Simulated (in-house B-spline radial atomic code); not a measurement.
**Pa2+: [Ar] (3d3/2)3 (3d5/2)6 4s2 4p6 4d10 4f14 5s2 5p6 5d10 5f2 6s2 6p6 7s2 (with a hole in an inner shell)**

Computed with an all-electron radial atomic-structure program (B-spline basis): Dirac-Kohn-Sham PBE0, spherical fractional occupations, Fermi nucleus of rms radius 5.69952 fm.

Screening seen three ways: the hydrogenic charge with the same mean radius, Z_r = [3n² - l(l+1)]/(2<r>), the one with the same energy, Z_e = n√(-2ε), and Slater's rules. Values are occupation-weighted means over j. An effective charge above Z reflects the relativistic contraction of the inner shells.

```
shell  electrons   ε (eV)  <r> (bohr)     Z_r    Z_e  Slater
   1s          2  -112970     0.01388  108.06  91.12   90.70
   2s          2   -21173     0.05747  104.39  78.90   86.85
   2p          6   -18005     0.05331   93.78  72.76   86.85
   3s          2  -5409.1      0.1491   90.53  59.82   79.75
   3p          6  -4506.4      0.1521   82.19  54.60   79.75
   3d          9  -3566.9      0.1398   75.09  48.57   70.20
   4s          2  -1409.4      0.3235   74.20  40.71   64.10
   4p          6  -1106.7      0.3451   66.64  36.08   64.10
   4d         10   -758.9      0.3594   58.42  29.87   52.85
   4f         14  -407.59      0.3543   50.81  21.89   41.45
   5s          2  -333.95      0.6749   55.57  24.77   34.35
   5p          6  -237.73       0.752   48.54  20.90   34.35
   5d         10  -124.03      0.8836   39.04  15.10   20.85
   6s          2  -69.319       1.467   36.80  13.54   12.55
   6p          6  -44.063       1.754   30.21  10.80   12.55
   5f          2  -21.957       1.361   23.15   6.35   13.65
   7s          2  -17.729        3.38   21.75   7.99    4.85
```

The least bound orbital is 7s1/2 at -17.73 eV, and it is also the most diffuse (<r> = 3.38 bohr). The part-filled 3d shell lies below the filled 7s shell in orbital energy.

For the 1s electron the small component carries 12.4 % of the norm, the zero-frequency Breit interaction raises the level by 492.4 eV, self-energy by 335.1 eV, and vacuum polarisation lowers it by 82.27 eV.

The density falls to 0.001 bohr⁻³ at 4.738 bohr; Σ<r²> = 74.076 bohr² gives, by the non-relativistic formula and without the paramagnetism of open shells, a Langevin diamagnetic susceptibility of -58.67×10⁻⁶ cm³/mol.

Caution: exact exchange at fractional occupations of open shells leaves self-interaction of up to several eV.

The run behind this took 1.8 s (wall time) on one thread (processor not recorded).
